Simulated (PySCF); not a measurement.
Dipole moment and polarisability of `C=Cn1cnnc1C`

C₅H₇N₃.
Structure used (GFN2-xTB), in Å, numbered top down from 1:
```
atom  x, y, z in Å
C1    -2.210   -1.083   -0.120
C2    -0.901   -0.896   -0.078
N3    -0.273    0.339    0.010
C4    -0.820    1.596    0.068
N5     0.106    2.494    0.144
N6     1.297    1.863    0.140
C7     1.084    0.585    0.061
C8     2.129   -0.462    0.028
H9    -2.616   -2.075   -0.188
H10   -2.917   -0.273   -0.089
H11   -0.209   -1.727   -0.110
H12   -1.869    1.800    0.052
H13    3.099    0.023    0.084
H14    2.023   -1.142    0.873
H15    2.073   -1.037   -0.897
```

Level: PBE0/def2-SVPD (PySCF), static field, nuclei fixed, core orbitals frozen in the response. The polarisability tensor in these axes (au):

```
x   100.02   8.66   1.79
y     8.66  87.60   2.39
z     1.79   2.39  49.99
```

Problem. What are the eigenvalues, a third of the trace, and Δα (Δα² = ½Σ(αi − αj)² over the three pairs)?

Solution. Principal values 49.80, 83.21 and 104.60 au; mean 79.20 au = 11.74 Å³ = 13.06 × 10⁻⁴⁰ C²·m²/J; Δα = 47.83 au (60 % of the mean).

Problem. What is the dipole moment, and where does it point?

Solution. (-1.83, -5.01, -0.34) D, 5.34 D in size, pointing from the negative to the positive side. Measured along this direction, the outermost atoms are N5 at the negative end and H9 at the positive end.

Problem. Traceless (Buckingham) quadrupole moment about the centre of nuclear charge: eigenvalues?

Solution. -10.98, -0.91, 11.89 D·Å. The values depend on the origin, since the dipole doesn't vanish. The electronic extent ⟨r²⟩ about the same centre is 905 bohr², a root-mean-square distance of 2.09 Å for the 58 electrons.

Problem. Sum over states: ᾱ = Σ f/ω², ω in Eh. What share falls to these 8 lowest TDDFT singlets (eV, f)? 4.76, 0.0001; 5.44, 0.0336; 5.81, 0.3637; 6.47, 0.0102; 6.67, 0.0033; 6.85, 0.0110; 6.92, 0.0256; 6.99, 0.0027.

Solution. They add up to 9.67 au, 12.2 % of the 79.20 au; the largest single term is 7.98 au, from the state at 5.81 eV. Terms in order: 0.00, 0.84, 7.98, 0.18, 0.06, 0.17, 0.40, 0.04 au. Higher excitations give the rest. The strengths listed sum to 0.450.

Problem. How large is μ²/3kT at 500 K beside α?

Solution. In Gaussian units μ²/3kT = 137.95 Å³ against 11.74 Å³, a ratio of 11.75; the Debye molar polarisation (4π/3)N_A(α + μ²/3kT) is 377.6 cm³/mol, leaving out the vibrational part.

Problem. Rayleigh depolarisation ratio (linearly polarised light, static tensor)?

Solution. ρ = 3Δα²/(45ᾱ² + 4Δα²) = 6863.5/(282295 + 9151.4) = 0.0235.

The structure is a single GFN2-xTB conformer in the gas phase; no vibrational or solvent corrections.

Run time: the TDDFT PBE0/def2-SVPD run behind this (15 atoms in its input) took 33 s on one thread of Arm Neoverse V1, with a peak memory of 0.83 GiB. The host was shared with other jobs.
